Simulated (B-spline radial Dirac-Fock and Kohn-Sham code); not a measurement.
# Ionisation energies of americium ions, computed and tabulated

Model: multi-electron Dirac-Fock with separately optimised hole states, Breit and Lamb-shift corrections added in first order. Program: a radial finite-basis atomic code. Each value is the difference of the configuration-average energies of two neighbouring ions in their tabulated ground configurations. Correlation energy is missing from these numbers. NIST's values refer to the lowest levels; many for high charge states are themselves semi-empirical or theoretical. Where a p, d or f shell is open in either ion the computed value averages over both j values and all terms, while the table refers to the lowest levels; that difference holds spin-orbit splitting (largest in heavy or highly charged ions), term energies where several electrons share open shells, and correlation, and it can reach 10 % or more.

```csv
ion,configuration,computed (eV),NIST (eV),kind,NIST − computed (eV)
Am¹⁵⁺,[Xe] 4f14 5d10 6s2,284.1,284 ± 3,theoretical,-0.14
Am¹⁶⁺,[Xe] 4f14 5d10 6s1,304.2,305 ± 3,theoretical,+0.79
Am¹⁷⁺,[Xe] 4f14 5d10,428.9,424 ± 3,theoretical,-4.94
Am¹⁸⁺,[Xe] 4f14 5d9,457.6,451 ± 3,theoretical,-6.63
Am¹⁹⁺,[Xe] 4f14 5d8,486.8,481 ± 4,theoretical,-5.76
Am²⁰⁺,[Xe] 4f14 5d7,516.3,511 ± 4,theoretical,-5.33
Am²¹⁺,[Xe] 4f14 5d6,546.3,541 ± 4,theoretical,-5.32
Am²²⁺,[Xe] 4f14 5d5,576.7,571 ± 4,theoretical,-5.72
Am²³⁺,[Xe] 4f14 5d4,607.5,616 ± 4,theoretical,+8.46
Am²⁴⁺,[Xe] 4f14 5d3,638.8,646 ± 4,theoretical,+7.23
Am²⁵⁺,[Xe] 4f14 5d2,670.4,680 ± 4,theoretical,+9.59
Am²⁶⁺,[Xe] 4f14 5d1,702.4,711 ± 4,theoretical,+8.56
Am²⁷⁺,[Xe] 4f14,882.7,870 ± 40,theoretical,-12.68
Am²⁸⁺,[Kr] 4d10 4f14 5s2 5p5,917.7,900 ± 50,theoretical,-17.67
Am²⁹⁺,[Kr] 4d10 4f14 5s2 5p4,953.0,940 ± 50,theoretical,-13.00
Am³⁰⁺,[Kr] 4d10 4f14 5s2 5p3,988.7,980 ± 50,theoretical,-8.66
Am³¹⁺,[Kr] 4d10 4f14 5s2 5p2,1024.7,1090 ± 50,theoretical,+65.35
Am³²⁺,[Kr] 4d10 4f14 5s2 5p1,1061.0,1130 ± 60,theoretical,+69.03
```

**Question.** Where in this range is the largest relative jump, and why?

**Answer.** From Am¹⁶⁺ (304.2 eV) to Am¹⁷⁺ (428.9 eV), a factor of 1.41. The configuration goes from [Xe] 4f14 5d10 6s1 to [Xe] 4f14 5d10, so the next electron comes out of a deeper subshell.
